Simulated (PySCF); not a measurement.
Predicted microwave data (PBE0/pcSseg-1 in PySCF (dipole) on a GFN2-xTB geometry, gas phase) for one isomer of C6H14Si3:

| Item | Value |
| --- | --- |
| Rotational constants | A = 922.6, B = 607.0, C = 590.8 MHz |
| Dipole components | \|μa\| = 1.31 D, \|μb\| = 0.74 D, \|μc\| = 0.03 D |
| Inertial defect | -524.90 u·Å² |
| κ | -0.90 |

**Question.** Which candidate fits, each taken in the one conformer that was computed?
A. `[CH:1]#[C:2][C@H:3]1[SiH2:4][C@@H:5]([SiH2:6][CH2:7][CH3:8])[SiH2:9]1` with Si4–C5–Si6–C7 166°, C5–Si6–C7–C8 55°
B. `[CH2:1]=[CH:2][CH2:3][C:4]#[C:5][Si@H:6]([CH3:7])[SiH2:8][SiH3:9]` with C1–C2–C3–C4 -119°, C5–Si6–Si8–Si9 12°
C. `[CH2:1]=[C:2]([CH3:3])[Si:4]([SiH3:5])([SiH3:6])[C:7]#[C:8][CH3:9]` with C1–C2–Si4–Si5 -112°
D. `[CH2:1]=[CH:2][CH2:3][Si@H:4]([SiH3:5])[SiH2:6][C:7]#[C:8][CH3:9]` with C1–C2–C3–Si4 -98°, C2–C3–Si4–Si5 -175°, C3–Si4–Si6–C7 61°

**Answer.** C. It is C=C(C)[Si]([SiH3])([SiH3])C#CC, a near-prolate asymmetric top, point group C1. The candidates at the same level (rigid rotor, commonest isotopes):

```csv
SMILES,A (MHz),B (MHz),C (MHz),μa (D),μb (D),μc (D),Δ (u·Å²),point group,rotor
C#C[C@H]1[SiH2][C@@H]([SiH2]CC)[SiH2]1,1846,521.5,484.1,1.20,0.14,1.04,-199.10,C1,near-prolate asymmetric top
C=C(C)[Si]([SiH3])([SiH3])C#CC,922.6,607.0,590.8,1.31,0.74,0.03,-524.90,C1,near-prolate asymmetric top
C=CCC#C[Si@H](C)[SiH2][SiH3],1047,565.6,405.8,0.81,0.41,0.41,-130.62,C1,asymmetric top
C=CC[Si@H]([SiH3])[SiH2]C#CC,866.6,650.1,482.7,0.77,0.02,1.13,-313.59,C1,asymmetric top
```

`C=CCC#C[Si@H](C)[SiH2][SiH3]` has C 31 % too low; `C=CC[Si@H]([SiH3])[SiH2]C#CC` has C 18 % too low; `C#C[C@H]1[SiH2][C@@H]([SiH2]CC)[SiH2]1` has A 100 % too high. No structure here is proved a minimum.

Cost: 4 timed runs behind this (PBE0/pcSseg-1 NMR shielding; inputs of 23 atoms) took 84 s to 2.3 min of wall time each, on one thread of Arm Neoverse N1 or Arm Neoverse V1. The hosts were shared with other jobs.
